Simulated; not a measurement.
Reactions of H₅NOSiZn, SMILES `[NH2][Zn][O][SiH3]`.

Gas-phase electronic energies from the program, PBE0-D4/def2-TZVP geometries. CCSD(T)/CBS is the MP2 limit (def2-TZVPP, def2-QZVPP) plus CCSD(T) − MP2 in def2-TZVPP, frozen cores. This one scheme is used for every species. DFT in def2-TZVPP. For Ga, Ge outer-core shells are correlated without core-valence functions, which leaves a few kJ/mol of doubt a bond. Scalar relativity is left out up to krypton. One conformer a species, not always the lowest.

```csv
reaction,CCSD/CBS(def2) (eV),r2SCAN-D4 (eV),CCSD(T)/CBS(def2) (eV)
`[NH2][Zn][O][SiH3]` + `[CH3][Al]([OH])[OH]` → `[SiH3][O][ZnH]` + `N[CH2][Al]([OH])[OH]`,1.20,1.14,1.20
`[NH2][Zn][O][SiH3]` + `O[SiH3]` → `[SiH3][O][Zn][O][SiH3]` + NH₃,-0.47,-0.39,-0.45
`[NH2][Zn][O][SiH3]` + H–F → `[F][Zn][O][SiH3]` + NH₃,-0.53,-0.51,-0.50
`[NH2][Zn][O][SiH3]` + `C1CS[SiH2]1` → `[SiH3][SiH]1CCS1` + `[NH2][Zn][OH]`,1.15,1.02,1.09
`[NH2][Zn][O][SiH3]` → `O[SiH2][NH][ZnH]`,-0.29,-0.39,-0.30
`[NH2][Zn][O][SiH3]` + `[OH][GeH2][O][SiH3]` → `[SiH3][O][Zn][O][SiH3]` + `[NH2][GeH2][OH]`,0.04,0.13,0.06
`[NH2][Zn][O][SiH3]` + `CNC` → `C[N](C)[Zn][O][SiH3]` + NH₃,0.13,0.11,0.11
`[NH2][Zn][O][SiH3]` + `[OH][Ga]([OH])[Cl]` → `[OH][Ga]([Cl])[O][SiH3]` + `[NH2][Zn][OH]`,0.12,0.11,0.11
`[NH2][Zn][O][SiH3]` + H₂ → `[SiH3][O][ZnH]` + NH₃,-0.18,-0.18,-0.14
`[NH2][Zn][O][SiH3]` + `[OH][GeH]([OH])[CH2]F` → `[NH2][Zn][CH2]F` + `[OH][GeH]([OH])[O][SiH3]`,0.09,0.02,0.08
```

Largest T1 diagnostic: 0.017, for `[F][Zn][O][SiH3]`.

Wall-clock times of runs on species here (2 to 15 atoms): CCSD(T)/def2-QZVPP single point (3 runs), 0.15 to 10 s each on 2 threads; PBE0-D4/def2-TZVP vibrational analysis (16 runs), 0.15 s to 3.6 min each on 2 to 4 threads, plus one NVIDIA H100 GPU for 2 of the runs. They ran on various AMD EPYC and Arm Neoverse processors (where recorded). Some hosts and some GPUs were shared, so the times are rough. The program was a development build.
